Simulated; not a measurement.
# Worked example: the step energy

An elementary step of CH8BNO, singlet (CH₅BO ([BH2][O][CH3]) + NH₃ → BNH₄ ([BH2][NH2]) + CH₄O ([CH3][OH]); B–O, H–N broken or loosened, B–N, O–H formed or tightened). “Start” and “end” are the PBE0-D4/def2-TZVP structures reached by relaxing down either side of its saddle point, with the molecules still in contact.

Basis: def2-TZVPP and def2-QZVPP; cores frozen in the correlated methods.

Energies in eV:

| quantity | end | start |
| --- | --- | --- |
| Hartree–Fock, triple zeta (X = 3) | -5350.50286 | -5350.64493 |
| Hartree–Fock, quadruple zeta (X = 4) | -5350.77024 | -5350.91159 |
| MP2 correlation, X = 3 | -20.65398 | -20.90929 |
| MP2 correlation, X = 4 | -22.11430 | -22.36024 |
| CCSD(T) correlation, X = 3 | -22.52410 | -22.74321 |

Question: Work out the step energy at the basis limit: extrapolate Hartree–Fock as E(X) = E∞ + A exp(−7.88 √X) and the MP2 correlation as E(X) = E∞ + B X^−2.97 (the exponents that Neese and Valeev fitted for def2-TZVPP and QZVPP), then add CCSD(T) − MP2 in triple zeta.

Answer: Each step is linear, so take the differences first (end − start): Hartree–Fock 0.14207 (X = 3) and 0.14135 (X = 4); MP2 correlation 0.25531 and 0.24594; CCSD(T) correlation 0.21911.
Two points give E∞ = E(4) + w [E(4) − E(3)], with w = 1/(exp(7.88 (2 − √3)) − 1) = 0.1377 for Hartree–Fock and w = 1/((4/3)^2.97 − 1) = 0.7407 for the correlation.
Hartree–Fock: 0.14135 + 0.1377 × (-0.00072) = 0.1413 eV.
MP2 correlation: 0.24594 + 0.7407 × (-0.00937) = 0.2390 eV.
CCSD(T) − MP2: 0.21911 − 0.25531 = -0.0362 eV.
Sum: 0.1413 + 0.2390 + (-0.0362) = 0.3441 eV, or 7.94 kcal/mol. Plain CCSD(T) in triple zeta gives 0.3612 eV, so the larger basis shifts the result by -0.0171 eV.

T1 diagnostic: at most 0.012.

Labels in which every atom is bracketed show which atoms are joined, not bond orders.

For scale, one of the runs: CCSD(T)/def2-TZVPP, 236 basis functions, launched by `dft run in.yaml --threads 4 --pin off --events-out ev --progress --plain --max-ram 9574MiB`. The run took 83 s on 4 CPU threads of an Arm Neoverse V1 (shared host), with 4.6 GiB of host memory at its peak.
